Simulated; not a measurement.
## Abstraction of H: SnH4 + C2H7InN → SnH3 + C2H8InN

Species: SnH4 `[SnH4]`, singlet; C2H7InN `[CH2][N](C)[InH2]`, doublet; SnH3 `[SnH3]`, doublet; C2H8InN `C[N](C)[InH2]`, singlet. A radical takes H: the energy is the difference in strength between the Sn–H bond broken and the C–H bond made.

Shapes, held fixed at every level: PBE0-D4/def2-TZVP. Flexible molecules stand in one conformer, not always the lowest. Programs: an electronic-structure code. Electronic energies: no zero-point or thermal term.

```json
{"level": "PBE-D4/def2-TZVPP", "kind": "GGA", "ΔE (kJ/mol)": "-37.3", "less CCSD(T)/def2-TZVPP": "-5.2", "core time (sum over the molecules)": "38 s"}
{"level": "BHLYP-D4/def2-TZVPP", "kind": "global hybrid", "ΔE (kJ/mol)": "-32.4", "less CCSD(T)/def2-TZVPP": "-0.3", "core time (sum over the molecules)": "62 s"}
{"level": "r2SCAN0-D4/def2-TZVPP", "kind": "global hybrid", "ΔE (kJ/mol)": "-41.0", "less CCSD(T)/def2-TZVPP": "-8.9", "core time (sum over the molecules)": "78 s"}
{"level": "wB97M-V/def2-TZVPP", "kind": "range-separated hybrid", "ΔE (kJ/mol)": "-35.9", "less CCSD(T)/def2-TZVPP": "-3.8", "core time (sum over the molecules)": "6.2 min"}
{"level": "wB97X-V/def2-TZVPP", "kind": "range-separated hybrid", "ΔE (kJ/mol)": "-39.3", "less CCSD(T)/def2-TZVPP": "-7.2", "core time (sum over the molecules)": "1.9 min"}
{"level": "CCSD(T)/def2-SVP", "kind": "coupled cluster or CI", "ΔE (kJ/mol)": "-21.7", "less CCSD(T)/def2-TZVPP": "+10.4", "core time (sum over the molecules)": "8.3 min"}
{"level": "CCSD/def2-TZVPP", "kind": "coupled cluster or CI", "ΔE (kJ/mol)": "-31.9", "less CCSD(T)/def2-TZVPP": "+0.2", "core time (sum over the molecules)": "–"}
{"level": "CCSD(T)/def2-TZVPP", "kind": "coupled cluster or CI", "ΔE (kJ/mol)": "-32.1", "less CCSD(T)/def2-TZVPP": "0.0", "core time (sum over the molecules)": "15 min"}
```

The highest level, CCSD(T)/def2-TZVPP, gives ΔE = -32.1 kJ/mol; the levels span -41.0 to -21.7. The column of differences is taken from that level and isn't an error. No measured value is set beside it here. Spin contamination: C2H7InN (⟨S²⟩ up to 0.78). Open shells run unrestricted. For atoms past krypton def2 sets carry core potentials with scalar relativity. Outer-core shells of In, Sn are correlated, in sets that cover them unevenly. Core time is wall time times threads, on shared x86 and Arm servers, and rough.

Run times: 31 timed runs behind this (inputs of 4 to 12 atoms) took 0.6 s to 2.9 min of wall time each (median 3.5 s), on 2 to 4 threads of AMD EPYC 7R13 or AMD EPYC 9R45 (where recorded), plus one NVIDIA H100 GPU for one of the runs. For example: PBE-D4/def2-TZVPP single point (4 runs), 0.71 to 2.5 s each on 2 to 4 threads; r2SCAN0-D4/def2-TZVPP single point (4 runs), 1.1 to 4.1 s each on 2 to 4 threads; wB97M-V/def2-TZVPP single point (4 runs), 3.3 to 10 s each on 2 to 4 threads; CCSD(T)/def2-TZVPP single point (4 runs), 4.3 s to 2.9 min each on 2 to 4 threads, plus one NVIDIA H100 GPU for one of the runs. The times give a sense of scale, and aren't a controlled comparison. Some hosts and some GPUs were shared, and the program was a development build.
